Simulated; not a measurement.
All-electron atom: Fm2.5+ in [Hg] 5f(up 6, down 6) 6p(up 3, down 2.5) (fractional occupations, a model configuration). Method: scalar-relativistic Kohn-Sham, PBE, spin-polarised, spherical densities, point nucleus; computed with a radial shooting solver on a logarithmic mesh with Libxc functionals.

Radial electron density D(r) = 4 pi r^2 rho(r):

r (bohr)   D(r) (e/bohr)   spin D(r)
0.0007818          26.49  -0.0000159
0.0009028          31.45  -0.0000179
0.001043           37.19  -0.0000196
0.001214           44.16  -0.0000206
0.001402           51.70  -0.0000203
0.001619           60.16  -0.0000176
0.001885           70.06  -0.0000103
0.002177           80.27  0.00000336
0.002514           91.11   0.0000276
0.002903           102.3   0.0000682
0.00338            114.1    0.000138
0.003903           124.7    0.000244
0.004508           134.2    0.000406
0.005248           142.1    0.000666
0.00606            147.1     0.00103
0.006999           149.1     0.00156
0.008083           147.9     0.00231
0.00941            143.6     0.00341
0.01087            137.9     0.00479
0.01255            132.2     0.00653
0.01461            128.8     0.00875
0.01687            130.6      0.0111
0.01949            138.8      0.0133
0.02251            153.2      0.0150
0.0262             172.7      0.0155
0.03026            190.0      0.0142
0.03495            200.6      0.0109
0.04068            199.7     0.00576
0.04698            187.9     0.00114
0.05426            171.6   -0.000649
0.06266            160.6     0.00275
0.07295            163.2      0.0121
0.08425            178.2      0.0223
0.0973             194.0      0.0266
0.1133             195.1      0.0187
0.1308             175.5     0.00295
0.1511             146.7    -0.00714
0.1745             128.2     0.00198
0.2031             131.0      0.0289
0.2346             144.1      0.0462
0.2709             145.6      0.0343
0.3154             123.1     0.00480
0.3642             89.70     0.00426
0.4206             63.46      0.0498
0.4858             52.94       0.100
0.5655             52.01      0.0890
0.6531             50.01      0.0159
0.7543             43.00     -0.0340
0.8781             33.22      0.0308
1.014              25.20       0.197
1.171              19.22       0.372
1.353              14.44       0.462
1.575              9.961       0.429
1.819              6.284       0.316
2.1                3.470       0.187
2.445              1.576      0.0855
2.824             0.6318      0.0324
3.261             0.2125     0.00969
3.766            0.05877     0.00217
4.384            0.01200    0.000302
5.063           0.002111   0.0000264

D(r) has 5 maxima, at r = 0.00711, 0.0373, 0.106, 0.256, 0.566 bohr, and minima at 0.0151, 0.0663, 0.185, 0.535 bohr, inside which lie 1.82, 10.75, 30.31, 64.08 electrons.

The calculation behind this took 0.38 s of wall time on one thread (processor not recorded).
